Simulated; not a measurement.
Results of a calculation; reference values are marked as such.
Cn I, 112 electrons, occupied as [Rn] 5f14 6d9.5 7s2 7d0.5 (fractional occupations, a model configuration). Level of theory: Dirac Kohn-Sham, PBEsol, spin-unpolarised, spherical densities, point nucleus; open shells fill j = l - 1/2 first (a radial shooting solver on a logarithmic mesh with Libxc functionals).

Radial electron density D(r) = 4 pi r^2 rho(r):

r (bohr),D(r) (e/bohr)
0.001949,136.5
0.002817,171.2
0.004102,198.0
0.005927,204.5
0.008564,188.8
0.01237,170.1
0.01788,182.6
0.02583,220.2
0.03732,217.3
0.05392,188.1
0.07791,223.1
0.1126,203.7
0.1639,162.2
0.2369,172.0
0.3422,86.55
0.4945,74.94
0.7145,49.77
1.032,24.44
1.492,12.32
2.155,4.986
3.114,1.202
4.499,0.1219
6.5,0.01108
9.467,0.02125
13.68,0.03813
19.76,0.02514
28.55,0.002481

D(r) has 6 maxima, at r = 0.00547, 0.0306, 0.0893, 0.210, 0.487, 15.1 bohr, and minima at 0.0134, 0.0539, 0.154, 0.415, 6.77 bohr, inside which lie 2.26, 10.53, 30.34, 63.65, 111.51 electrons.

The calculation behind this took 0.33 s on one thread (processor not recorded).
